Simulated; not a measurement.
The numbers below are computed, except where a source is named.
The uranium ion U+, 91 electrons, occupied as [Rn] 5f3 7s2 (the NIST ground configuration). Level of theory: scalar-relativistic Kohn-Sham, exchange-only LDA, spin-unpolarised, spherical densities, point nucleus (a radial shooting solver on a logarithmic mesh with Libxc functionals).

Radial electron density D(r) = 4 pi r^2 rho(r):

r (bohr)  D(r) (e/bohr)
0.001416          34.44
0.001934          49.58
0.002663          69.41
0.003667          92.29
0.00501           114.0
0.0069            129.5
0.009502          132.2
0.01298           123.2
0.01788           116.7
0.02442           133.0
0.03363           168.3
0.04632           178.7
0.06327           151.0
0.08714           150.0
0.12              173.8
0.1639            132.3
0.2258            108.5
0.3084            123.6
0.4247            73.08
0.5849            41.35
0.7991            32.75
1.1               17.38
1.503             10.15
2.07              4.871
2.851             1.748
3.895            0.7672
5.364            0.2219
7.387           0.02252
10.09         0.0006292

D(r) has 4 maxima, at r = 0.00856, 0.0424, 0.118, 0.292 bohr, and minima at 0.0173, 0.0748, 0.208 bohr, inside which lie 1.84, 10.85, 30.07 electrons.

The run behind this took 0.25 s on one thread (processor not recorded).
